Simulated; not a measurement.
Neutral nickel, 28 electrons, occupied as [Ar] 3d6 4s2 4f2 (not the ground configuration). Method: scalar-relativistic Kohn-Sham, RPBE, spin-polarised, spherical densities, point nucleus; open shells are filled with parallel spins first; computed with a radial shooting solver on a logarithmic mesh with Libxc functionals.

Unscreened Slater integrals over Kohn-Sham orbitals (hartree). They are taken over the spin-up orbitals.

integral,value
"F0(4f,4f)",0.088835
"F2(4f,4f)",0.049664
"F4(4f,4f)",0.033262
"F6(4f,4f)",0.024660
"F0(4f,4s)",0.11108
"G3(4f,4s)",0.0014377
"F0(4f,3d)",0.11121
"F2(4f,3d)",0.0020500
"F4(4f,3d)",0.00020518
"G1(4f,3d)",0.00011190
"G3(4f,3d)",6.2401e-05
"G5(4f,3d)",4.2311e-05
"F0(4f,3p)",0.11122
"F2(4f,3p)",0.0015292
"G2(4f,3p)",2.7425e-05
"G4(4f,3p)",1.7479e-05
"F0(4s,4s)",0.41999
"F0(4s,3d)",0.52943
"G2(4s,3d)",0.055893
"F0(4s,3p)",0.53636
"G1(4s,3p)",0.036771
"F0(3d,3d)",1.0813
"F2(3d,3d)",0.50948
"F4(3d,3d)",0.31883
"F0(3d,3p)",1.1297
"F2(3d,3p)",0.54029
"G1(3d,3p)",0.66411
"G3(3d,3p)",0.40675
"F0(3p,3p)",1.1914
"F2(3p,3p)",0.59756

Derived for the open shells (J is the average intra-shell exchange parameter used in DFT+U). 3d: Racah B = F2/49 - 5 F4/441 = 0.006783 hartree, C = 35 F4/441 = 0.02530 hartree, C/B = 3.73, F4/F2 = 0.626, J = (F2 + F4)/14 = 0.05917 hartree. 4f: F4/F2 = 0.670, F6/F2 = 0.497, J = (286 F2 + 195 F4 + 250 F6)/6435 = 0.004173 hartree.

Timing: the run behind this needed 0.27 s (wall time) on one thread (processor not recorded).
